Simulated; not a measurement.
Reaction (cleavage of the B–B bond): `OBB[SiH3]` + CH₃SH → `CSB[SiH3]` + `BO`

Gas-phase electronic energies from the program, PBE0-D4/def2-TZVP geometries. CCSD(T)/CBS adds triple-zeta CCSD(T) − MP2 to the extrapolated MP2 energy (def2 sets, frozen cores). This one scheme is used for every species. One conformer a species, not always the lowest.

| species | CCSD(T)/CBS(def2) energy (Eh) |
| --- | --- |
| `OBB[SiH3]` | -417.44314 |
| CH₃SH | -438.22835 |
| `CSB[SiH3]` | -753.91766 |
| `BO` | -101.80414 |

Task: Work out ΔE.

Result: ΔE = (-753.91766) + (-101.80414) − (-417.44314) − (-438.22835) = -0.05031 Eh = -132.1 kJ/mol.

Largest T1 diagnostic among the species: 0.015.

At CCSD(T), def2-SVP lies −7.4 kJ/mol from the extrapolated value and def2-TZVPP −0.3 kJ/mol. In def2-TZVPP, CCSD(T) changes the Hartree–Fock value by −18.1 kJ/mol (the triples alone add −6.1 kJ/mol) and MP2 changes it by −28.2 kJ/mol.

Wall-clock times of runs on species here: PBE0-D4/def2-TZVP vibrational analysis (4 runs), 7.5 s to 3.2 min each. They ran on 2 to 4 threads of various Arm Neoverse and Intel Xeon processors (where recorded). Some shared hosts; development build.
